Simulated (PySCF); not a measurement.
CH4O2Se, SMILES CO[Se]O. Heavy atoms are numbered as in [Se:1]([OH:2])[O:4][CH3:5]. Hydrogens are named by the atom that carries them.

Geometry: B3LYP-D3(BJ)/def2-SVP. This is a generated structure with no PubChem entry under its InChIKey; it may be hypothetical. The values are those of a single conformer.

Level of theory: PBE/def2-TZVP (PySCF).

Atomic charges (e), one atom of each kind:

| atom | IAO | meta-Löwdin | Löwdin | Mulliken |
|---|---|---|---|---|
| Se1 | 0.59 | 0.56 | (withheld) | 0.25 |
| O2 (OH) | -0.66 | -0.63 | -0.28 | -0.45 |
| H on O2 | 0.36 | 0.34 | 0.15 | 0.32 |
| O4 | -0.50 | -0.49 | (withheld) | -0.30 |
| C5 (CH3) | -0.23 | -0.15 | -0.42 | -0.20 |
| H on C5 | 0.14 | 0.12 | (withheld) | 0.13 |

**Question.** Fill in the missing entries. (An estimate is asked for; the answer gives what the named calculation found.)

**Answer.** 
- Se1, Löwdin: 0.32
- O4, Löwdin: -0.09
- H on C5, Löwdin: 0.10

Computed Mayer and Wiberg (Löwdin basis) orders of the bonds:
```
bond    Mayer  Wiberg
------  -----  ------
Se1–O2   1.06    1.60
Se1–O4   1.05    1.53
O4–C5    0.97    1.57
```
